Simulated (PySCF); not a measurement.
# Radial density of No⁶⁹⁺ (nobelium, charge +69)

UHF, [Ar] 3d10 4s2 4p3, high-spin 4S determinant. Calculation: PySCF 2.14, in an even-tempered Gaussian basis (17 s from 12 bohr⁻², ratio 2.5; 11 p from 16 bohr⁻², ratio 2.5; 7 d from 29 bohr⁻², ratio 2.5; 4 f from 75 bohr⁻², ratio 2.7; 4 g from 110 bohr⁻², ratio 2.7); the non-relativistic Hamiltonian (point nucleus).

```json
{"r (bohr)": "0.000242", "4πr²ρ (e/bohr)": "0.5412", "4πr²(ρα − ρβ)": "0.0000"}
{"r (bohr)": "0.000408", "4πr²ρ (e/bohr)": "1.480", "4πr²(ρα − ρβ)": "0.0000"}
{"r (bohr)": "0.000686", "4πr²ρ (e/bohr)": "3.958", "4πr²(ρα − ρβ)": "0.0001"}
{"r (bohr)": "0.00115", "4πr²ρ (e/bohr)": "10.18", "4πr²(ρα − ρβ)": "0.0003"}
{"r (bohr)": "0.00194", "4πr²ρ (e/bohr)": "24.53", "4πr²(ρα − ρβ)": "0.0018"}
{"r (bohr)": "0.00326", "4πr²ρ (e/bohr)": "53.03", "4πr²(ρα − ρβ)": "0.0108"}
{"r (bohr)": "0.00549", "4πr²ρ (e/bohr)": "95.72", "4πr²(ρα − ρβ)": "0.0648"}
{"r (bohr)": "0.00923", "4πr²ρ (e/bohr)": "130.0", "4πr²(ρα − ρβ)": "0.3440"}
{"r (bohr)": "0.0155", "4πr²ρ (e/bohr)": "126.3", "4πr²(ρα − ρβ)": "1.3706"}
{"r (bohr)": "0.0261", "4πr²ρ (e/bohr)": "138.3", "4πr²(ρα − ρβ)": "3.1094"}
{"r (bohr)": "0.0439", "4πr²ρ (e/bohr)": "187.3", "4πr²(ρα − ρβ)": "1.5770"}
{"r (bohr)": "0.0739", "4πr²ρ (e/bohr)": "149.9", "4πr²(ρα − ρβ)": "1.6075"}
{"r (bohr)": "0.124", "4πr²ρ (e/bohr)": "163.8", "4πr²(ρα − ρβ)": "4.7576"}
{"r (bohr)": "0.209", "4πr²ρ (e/bohr)": "48.11", "4πr²(ρα − ρβ)": "6.3080"}
{"r (bohr)": "0.352", "4πr²ρ (e/bohr)": "17.95", "4πr²(ρα − ρβ)": "10.3987"}
{"r (bohr)": "0.592", "4πr²ρ (e/bohr)": "0.1747", "4πr²(ρα − ρβ)": "0.0642"}
```

A non-relativistic calculation at this Z misses sizeable relativistic shifts. Spin-orbit coupling, which splits the p, d and f shells strongly at this Z, is absent. Spin-orbit coupling is strong in this species (close to jj coupling), so the high-spin LS determinant is a model state, not a physical level.
